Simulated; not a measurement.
Ds, 110 electrons, occupied as [Rn] 5f14 6d7 7s1 6f2 (a chosen configuration; the ground configuration is not known). All-electron calculation, scalar-relativistic Kohn-Sham, SCAN, spin-polarised, spherical densities, finite nucleus; open shells are filled with parallel spins first (spin-orbit coupling, left out, can overturn this in heavy ions); meta-GGA in the generalised Kohn-Sham scheme; Fermi nuclear charge, rms radius 6.05 fm (estimated from 0.836 A^(1/3) + 0.57 fm). Program: a radial shooting solver on a logarithmic mesh with Libxc functionals.

Normalised radial functions P(r) = r R(r), r in bohr:

r         5f down  6p down
0.001122   0.0000   0.0065
0.001338   0.0000   0.0084
0.001596   0.0000   0.0110
0.001918   0.0000   0.0145
0.002288   0.0000   0.0188
0.002728   0.0000   0.0243
0.003253   0.0000   0.0313
0.00391    0.0000   0.0407
0.004662   0.0000   0.0520
0.00556    0.0001   0.0659
0.006683   0.0001   0.0835
0.007969   0.0002   0.1036
0.009502   0.0004   0.1265
0.01142    0.0008   0.1528
0.01362    0.0015   0.1785
0.01624    0.0028   0.2017
0.01952    0.0052   0.2189
0.02328    0.0094   0.2225
0.02776    0.0165   0.2067
0.03337    0.0293   0.1621
0.03979    0.0496   0.0887
0.04744    0.0816  -0.0125
0.05703    0.1329  -0.1342
0.068      0.2038  -0.2395
0.08109    0.2993  -0.2983
0.09747    0.4223  -0.2710
0.1162     0.5505  -0.1421
0.1386     0.6655   0.0666
0.1653     0.7288   0.2838
0.1986     0.6931   0.4102
0.2369     0.5251   0.3445
0.2825     0.2164   0.0848
0.3395    -0.2228  -0.2882
0.4049    -0.6693  -0.5510
0.4828    -1.0438  -0.5568
0.5803    -1.2608  -0.2445
0.692     -1.2693   0.2477
0.8251    -1.1173   0.7364
0.9918    -0.8591   1.0450
1.183     -0.5932   1.0783
1.41      -0.3643   0.9060
1.695     -0.1920   0.6276
2.021     -0.0922   0.3736
2.41      -0.0380   0.1857
2.897     -0.0124   0.0723
3.455     -0.0034   0.0233
4.12      -0.0007   0.0058
4.952     -0.0001   0.0010
5.905     0.0000   0.0001
7.041     0.0000   0.0000
8.396     0.0000   0.0000
10.09     0.0000   0.0000
12.03     0.0000   0.0000
14.35     0.0000   0.0000
17.25     0.0000   0.0000
20.57     0.0000   0.0000
24.53      0.0000   0.0000
29.48      0.0000   0.0000
35.16      0.0000   0.0000

5f down: eigenvalue -71.745 eV, 1 radial node at r = 0.311 bohr, <r> = 0.749 bohr, 90 % of the charge inside 1.13 bohr. 6p down: eigenvalue -67.400 eV, 4 radial nodes at r = 0.0465, 0.132, 0.295, 0.636 bohr, <r> = 1.22 bohr, 90 % of the charge inside 1.75 bohr.

Empty levels of this run are not shown, since the potential may be unsettled where no density lies.

The run behind this took 0.36 s (wall time) on one thread (processor not recorded).
